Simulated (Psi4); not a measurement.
F$_{2}$O$_{2}$W, triplet, geometry from GFN2-xTB (such geometries of metal compounds can be far from the true shape) (the multiplicity is a formal guess) (core potentials on W).

The Psi4 input:
```
memory 2 GB

molecule mol {
0 3
W     0.089280   -0.019613    0.030487
O     1.286755   -0.836465   -0.908916
O     0.705121    0.398882    1.589099
F    -1.136500    1.410216   -0.036564
F    -1.368138   -0.859988   -0.818717
}

set {
  basis def2-svp
  reference uks
}

energy('b3lyp')
print_variables()
```

Task: What <S^2> does B3LYP/def2-SVP (Psi4) give?

Result: 2.028

Task: What dipole moment does B3LYP/def2-SVP give?

Result: 1.67 D

Task: What is the computed number of basis functions (B3LYP/def2-SVP)?

Result: 88

Task: Predict the nuclear repulsion energy from B3LYP/def2-SVP.

Result: 220.0313 Eh

Task: Estimate the total energy that B3LYP/def2-SVP returns for this input.

Result: -417.0269 Eh

These values belong to the state on which the SCF converged, which isn't shown to be the lowest.
